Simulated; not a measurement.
The gradient vanishes at this geometry of [TaH4]+ (point group Td).

```xyz
5

Ta     0.0000     0.0000     0.0000
H      0.0001     0.0000     1.7265
H      1.6277     0.0000    -0.5754
H     -0.8139     1.4097    -0.5755
H     -0.8139    -1.4097    -0.5755
```
Charge +1, spin multiplicity 1.

Q: Minimum or saddle, according to r2SCAN0/def2-TZVP with def2 ECPs, restricted?

A: Minimum. Vibrational wavenumbers (cm⁻¹): 640, 640, 640, 796, 796, 2039 (the lowest ones). Spin–orbit coupling is left out, which matters for heavy atoms.
